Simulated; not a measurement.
All-electron atom: Po II in [Hg] 6p1 7s2 (not the ground configuration).

Calculated with a radial shooting solver on a logarithmic mesh with Libxc functionals: scalar-relativistic Kohn-Sham, r2SCAN, spin-polarised, spherical densities, finite nucleus; open shells are filled with parallel spins first (spin-orbit coupling, left out, can overturn this in heavy ions); meta-GGA in the generalised Kohn-Sham scheme; Fermi nuclear charge, rms radius 5.5628 fm.

Energy parts (hartree):
total: -22187.0632
kinetic: 25238.6284
electron-nucleus: -55461.8620
Hartree: 8438.9564
exchange-correlation: -402.7859

Orbitals (lengths in bohr, moments of r in powers of bohr; r(90%) holds 90 % of the orbital's charge):
1s up: occ. 1; eigenvalue (hartree) -3430.179; r(90%) 0.0285
1s down: occ. 1; eigenvalue (hartree) -3430.178; r(90%) 0.0285
2s up: occ. 1; eigenvalue (hartree) -620.7635; r(90%) 0.102
2s down: occ. 1; eigenvalue (hartree) -620.7635; r(90%) 0.102
2p up: occ. 3; eigenvalue (hartree) -529.6601; r(90%) 0.0975
2p down: occ. 3; eigenvalue (hartree) -529.6596; r(90%) 0.0975
3s up: occ. 1; eigenvalue (hartree) -151.5815; r(90%) 0.247
3s down: occ. 1; eigenvalue (hartree) -151.5811; r(90%) 0.247
3p up: occ. 3; eigenvalue (hartree) -125.5370; r(90%) 0.256
3p down: occ. 3; eigenvalue (hartree) -125.5365; r(90%) 0.256
3d up: occ. 5; eigenvalue (hartree) -99.68915; r(90%) 0.240
3d down: occ. 5; eigenvalue (hartree) -99.68865; r(90%) 0.240
4s up: occ. 1; eigenvalue (hartree) -35.99327; r(90%) 0.529
4s down: occ. 1; eigenvalue (hartree) -35.99225; r(90%) 0.529
4p up: occ. 3; eigenvalue (hartree) -27.42625; r(90%) 0.571
4p down: occ. 3; eigenvalue (hartree) -27.42521; r(90%) 0.571
4d up: occ. 5; eigenvalue (hartree) -17.69830; r(90%) 0.615
4d down: occ. 5; eigenvalue (hartree) -17.69709; r(90%) 0.615
4f up: occ. 7; eigenvalue (hartree) -7.03966; r(90%) 0.676
4f down: occ. 7; eigenvalue (hartree) -7.03826; r(90%) 0.676
5s up: occ. 1; eigenvalue (hartree) -7.03588; r(90%) 1.15
5s down: occ. 1; eigenvalue (hartree) -7.03267; r(90%) 1.15
5p up: occ. 3; eigenvalue (hartree) -4.60042; r(90%) 1.32
5p down: occ. 3; eigenvalue (hartree) -4.59834; r(90%) 1.32
5d up: occ. 5; eigenvalue (hartree) -1.85325; r(90%) 1.74
5d down: occ. 5; eigenvalue (hartree) -1.84735; r(90%) 1.73
6s up: occ. 1; eigenvalue (hartree) -1.17880; r(90%) 2.80
6s down: occ. 1; eigenvalue (hartree) -1.13474; r(90%) 2.77
6p up: occ. 1; eigenvalue (hartree) -0.67821; r(90%) 3.58
6p down: occ. 0; eigenvalue (hartree) -0.62746; r(90%) 3.69
7s up: occ. 1; eigenvalue (hartree) -0.29039; r(90%) 6.60
7s down: occ. 1; eigenvalue (hartree) -0.29008; r(90%) 6.64

The highest occupied level is 7s down at -7.893 eV. The configuration is held as typed, so some empty levels lie below it. The electron density at the nucleus is 3.487e+06 e/bohr^3 (large components only). Spin moment in Bohr magnetons: 1. The spin density at the nucleus is -12.17 e/bohr^3 (1s -0.75, 2s 0.37, 3s 0.47, 4s 0.39, 5s 2.03, 6s -19.14, 7s 4.46). The density falls to 0.001 e/bohr^3 at r = 5.66 bohr.

The calculation behind this needed 0.27 s (wall time) on one thread (processor not recorded).
